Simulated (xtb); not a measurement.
xtb input (GFN1-xTB):

```bash
xtb mol.xyz --gfn 1 --sp --chrg 0 --uhf 1
```
mol.xyz:
```
5

C     -1.15878554    -0.23099395    -0.04654759
Si     0.47520641     0.09472832     0.01908870
H     -2.20799381    -0.44014462    -0.08869354
H      1.49426260    -0.96659357     0.10401088
H      1.01355473     1.46650544    -0.00327365
```

Output:

```
-----------------------------------------------------------
     |                   =====================                   |
     |                           x T B                           |
     |                   =====================                   |
     |                         S. Grimme                         |
     |          Mulliken Center for Theoretical Chemistry        |
     |                    University of Bonn                     |
      -----------------------------------------------------------

   xtb is free software: you can redistribute it and/or modify it under
   the terms of the GNU Lesser General Public License as published by
   the Free Software Foundation, either version 3 of the License, or
   (at your option) any later version.

   xtb is distributed in the hope that it will be useful,
   but WITHOUT ANY WARRANTY; without even the implied warranty of
   MERCHANTABILITY or FITNESS FOR A PARTICULAR PURPOSE.  See the
   GNU Lesser General Public License for more details.

   Cite this work as:
   * C. Bannwarth, E. Caldeweyher, S. Ehlert, A. Hansen, P. Pracht,
     J. Seibert, S. Spicher, S. Grimme, WIREs Comput. Mol. Sci., 2020, 11,
     e01493. DOI: 10.1002/wcms.1493

   for GFN2-xTB:
   * C. Bannwarth, S. Ehlert and S. Grimme., J. Chem. Theory Comput., 2019,
     15, 1652-1671. DOI: 10.1021/acs.jctc.8b01176
   for GFN1-xTB:
   * S. Grimme, C. Bannwarth, P. Shushkov, J. Chem. Theory Comput., 2017,
     13, 1989-2009. DOI: 10.1021/acs.jctc.7b00118
   for GFN0-xTB:
   * P. Pracht, E. Caldeweyher, S. Ehlert, S. Grimme, ChemRxiv, 2019, preprint.
     DOI: 10.26434/chemrxiv.8326202.v1
   for GFN-FF:
   * S. Spicher and S. Grimme, Angew. Chem. Int. Ed., 2020, 59, 15665-15673.
     DOI: 10.1002/anie.202004239

   for ALPB and GBSA implicit solvation:
   * S. Ehlert, M. Stahn, S. Spicher, S. Grimme, J. Chem. Theory Comput.,
     2021, 17, 4250-4261. DOI: 10.1021/acs.jctc.1c00471

   for ddCOSMO and CPCM-X implicit solvation:
   * M. Stahn, S. Ehlert, S. Grimme, J. Phys. Chem. A,
     2023, XX, XXXX-XXXX. DOI: 10.1021/acs.jpca.3c04382

   for DFT-D4:
   * E. Caldeweyher, C. Bannwarth and S. Grimme, J. Chem. Phys., 2017,
     147, 034112. DOI: 10.1063/1.4993215
   * E. Caldeweyher, S. Ehlert, A. Hansen, H. Neugebauer, S. Spicher,
     C. Bannwarth and S. Grimme, J. Chem. Phys., 2019, 150, 154122.
     DOI: 10.1063/1.5090222
   * E. Caldeweyher, J.-M. Mewes, S. Ehlert and S. Grimme, Phys. Chem. Chem. Phys.
     2020, 22, 8499-8512. DOI: 10.1039/D0CP00502A

   for sTDA-xTB:
   * S. Grimme and C. Bannwarth, J. Chem. Phys., 2016, 145, 054103.
     DOI: 10.1063/1.4959605

   in the mass-spec context:
   * V. Asgeirsson, C. Bauer and S. Grimme, Chem. Sci., 2017, 8, 4879.
     DOI: 10.1039/c7sc00601b
   * J. Koopman and S. Grimme, ACS Omega 2019, 4, 12, 15120-15133.
     DOI: 10.1021/acsomega.9b02011

   for metadynamics refer to:
   * S. Grimme, J. Chem. Theory Comput., 2019, 155, 2847-2862
     DOI: 10.1021/acs.jctc.9b00143

   for SPH calculations refer to:
   * S. Spicher and S. Grimme, J. Chem. Theory Comput., 2021, 17, 1701-1714
     DOI: 10.1021/acs.jctc.0c01306

   for ONIOM refer to:
   * C. Plett, A. Katbashev, S. Ehlert, S. Grimme, M. Bursch,
     Phys. Chem. Chem. Phys., 2023, 25, 17860-17868. DOI: 10.1039/D3CP02178E

   for DIPRO refer to:
   * J. Kohn, N. Gildemeister, S. Grimme, D. Fazzi, A. Hansen,
     J. Chem. Phys., 2023, just accepted.

   for PTB refer to:
   * S. Grimme, M. Mueller, A. Hansen, J. Chem. Phys., 2023, 158, 124111.
     DOI: 10.1063/5.0137838

   with help from (in alphabetical order)
   P. Atkinson, C. Bannwarth, F. Bohle, G. Brandenburg, E. Caldeweyher
   M. Checinski, S. Dohm, S. Ehlert, S. Ehrlich, I. Gerasimov, C. Hölzer
   A. Katbashev, J. Kohn, J. Koopman, C. Lavigne, S. Lehtola, F. März, M. Müller,
   F. Musil, H. Neugebauer, J. Pisarek, C. Plett, P. Pracht, F. Pultar,
   J. Seibert, P. Shushkov, S. Spicher, M. Stahn, M. Steiner, T. Strunk,
   J. Stückrath, T. Rose, and J. Unsleber

   ID    Z sym.   atoms
    1    6 C      1
    2   14 Si     2
    3    1 H      3-5

           -------------------------------------------------
          |                Calculation Setup                |
           -------------------------------------------------

           -------------------------------------------------
          |                 G F N 1 - x T B                 |
           -------------------------------------------------

        Reference                      10.1021/acs.jctc.7b00118
      * Hamiltonian:
        H0-scaling (s, p, d)           1.850000    2.250000    2.000000
        zeta-weighting                 0.000000
      * Dispersion:
        s8                             2.400000
        a1                             0.630000
        a2                             5.000000
        s9                             0.000000
      * Repulsion:
        kExp                           1.500000
        rExp                           1.000000
      * Coulomb:
        alpha                          2.000000
        third order                    atomic
        anisotropic                    false
      * Halogen bond correction:
        rad-scale                      1.300000
        damping                        0.440000

          ...................................................
          :                      SETUP                      :
          :.................................................:
          :  # basis functions                  20          :
          :  # atomic orbitals                  19          :
          :  # shells                           11          :
          :  # electrons                        11          :
          :  # halogen bonds                     0          :
          :  max. iterations                   250          :
          :  Hamiltonian                  GFN1-xTB          :
          :  restarted?                      false          :
          :  GBSA solvation                  false          :
          :  PC potential                    false          :
          :  electronic temp.          300.0000000     K    :
          :  accuracy                    1.0000000          :
          :  -> integral cutoff          0.2500000E+02      :
          :  -> integral neglect         0.1000000E-07      :
          :  -> SCF convergence          0.1000000E-05 Eh   :
          :  -> wf. convergence          0.2000000E-04 e    :
          :  Broyden damping             0.4000000          :
          :  net charge                          0          :
          :  unpaired electrons                  1          :
          ...................................................

 iter      E             dE          RMSdq      gap      omega  full diag
   1     -5.5055363 -0.550554E+01  0.745E+00    3.37       0.0  T
   2     -5.5101951 -0.465883E-02  0.451E+00    3.53       1.0  T
   3     -5.5099129  0.282276E-03  0.398E-01    3.43       1.0  T
   4     -5.5105685 -0.655630E-03  0.195E-01    3.54       1.0  T
   5     -5.5106451 -0.765671E-04  0.208E-02    3.50       2.2  T
   6     -5.5106456 -0.566817E-06  0.827E-03    3.50       5.4  T
   7     -5.5106458 -0.189479E-06  0.168E-03    3.50      26.6  T
   8     -5.5106458 -0.746485E-08  0.151E-04    3.50     295.3  T
   9     -5.5106458 -0.863523E-10  0.303E-05    3.50    1474.1  T

   *** convergence criteria satisfied after 9 iterations ***

         #    Occupation            Energy/Eh            Energy/eV
      -------------------------------------------------------------
         1        2.0000           -0.6257721             -17.0281
         2        2.0000           -0.5555878             -15.1183
         3        2.0000           -0.4800327             -13.0624
         4        2.0000           -0.4770730             -12.9818
         5        1.9945           -0.3901353             -10.6161
         6        1.0055           -0.3802467             -10.3470 (HOMO)
         7                         -0.2515184              -6.8442 (LUMO)
         8                         -0.2175422              -5.9196
         9                         -0.1574069              -4.2833
        10                         -0.1123381              -3.0569
        11                         -0.0724952              -1.9727
       ...                                ...                  ...
        19                          1.3782641              37.5045
      -------------------------------------------------------------
                  HL-Gap            0.1287283 Eh            3.5029 eV
             Fermi-level           -0.3505368 Eh           -9.5386 eV

 SCC (total)                   0 d,  0 h,  0 min,  0.005 sec
 SCC setup                      ...        0 min,  0.000 sec (  2.325%)
 Dispersion                     ...        0 min,  0.000 sec (  0.882%)
 classical contributions        ...        0 min,  0.000 sec (  0.544%)
 integral evaluation            ...        0 min,  0.001 sec ( 25.133%)
 iterations                     ...        0 min,  0.002 sec ( 32.644%)
 molecular gradient             ...        0 min,  0.002 sec ( 34.142%)
 printout                       ...        0 min,  0.000 sec (  4.029%)

         :::::::::::::::::::::::::::::::::::::::::::::::::::::
         ::                     SUMMARY                     ::
         :::::::::::::::::::::::::::::::::::::::::::::::::::::
         :: total energy              -5.426344874612 Eh    ::
         :: gradient norm              0.033593759342 Eh/a0 ::
         :: HOMO-LUMO gap              3.502875777311 eV    ::
         ::.................................................::
         :: SCC energy                -5.510645828229 Eh    ::
         :: -> electrostatic           0.003752106339 Eh    ::
         :: repulsion energy           0.085298945933 Eh    ::
         :: dispersion energy         -0.000997992316 Eh    ::
         :: halogen bond corr.         0.000000000000 Eh    ::
         :: add. restraining           0.000000000000 Eh    ::
         :: total charge              -0.000000000000 e     ::
         :::::::::::::::::::::::::::::::::::::::::::::::::::::

           -------------------------------------------------
          |                Property Printout                |
           -------------------------------------------------

    * Orbital Energies and Occupations

         #    Occupation            Energy/Eh            Energy/eV
      -------------------------------------------------------------
         1        2.0000           -0.6257721             -17.0281
         2        2.0000           -0.5555878             -15.1183
         3        2.0000           -0.4800327             -13.0624
         4        2.0000           -0.4770730             -12.9818
         5        1.9945           -0.3901353             -10.6161
         6        1.0055           -0.3802467             -10.3470 (HOMO)
         7                         -0.2515184              -6.8442 (LUMO)
         8                         -0.2175422              -5.9196
         9                         -0.1574069              -4.2833
        10                         -0.1123381              -3.0569
        11                         -0.0724952              -1.9727
        12                         -0.0705874              -1.9208
        13                         -0.0400192              -1.0890
        14                         -0.0170846              -0.4649
        15                          0.0586105               1.5949
        16                          0.3490212               9.4973
        17                          0.7452522              20.2793
       ...                                ...                  ...
        19                          1.3782641              37.5045
      -------------------------------------------------------------
Note: The following floating-point exceptions are signalling: IEEE_DENORMAL
normal termination of xtb
                  HL-Gap            0.1287283 Eh            3.5029 eV
             Fermi-level           -0.3505368 Eh           -9.5386 eV

  Mulliken/CM5 charges         n(s)   n(p)   n(d)
     1C    -0.23117 -0.22317   1.120  3.111  0.000
     2Si    0.24808  0.02132   1.320  1.850  0.581
     3H     0.05762  0.11131   0.942  0.000  0.000
     4H    -0.03726  0.04527   1.037  0.000  0.000
     5H    -0.03726  0.04527   1.037  0.000  0.000

Wiberg/Mayer (AO) data.
largest (>0.10) Wiberg bond orders for each atom

 ---------------------------------------------------------------------------
     #   Z sym  total        # sym  WBO       # sym  WBO       # sym  WBO
 ---------------------------------------------------------------------------
     1   6 C    3.275 --     2 Si   2.220     3 H    0.959
     2  14 Si   4.077 --     1 C    2.220     5 H    0.913     4 H    0.913
     3   1 H    0.996 --     1 C    0.959
     4   1 H    0.996 --     2 Si   0.913
     5   1 H    0.996 --     2 Si   0.913
 ---------------------------------------------------------------------------

Topologies differ in total number of bonds
Writing topology from bond orders to xtbtopo.mol

 dipole moment from electron density (au)
     X       Y       Z
   1.1010   0.2195   0.0442  total (Debye):    2.856

           -------------------------------------------------
          | TOTAL ENERGY               -5.426344874612 Eh   |
          | GRADIENT NORM               0.033593759342 Eh/α |
          | HOMO-LUMO GAP               3.502875777311 eV   |
           -------------------------------------------------

------------------------------------------------------------------------
------------------------------------------------------------------------
 total:
 SCF:
```
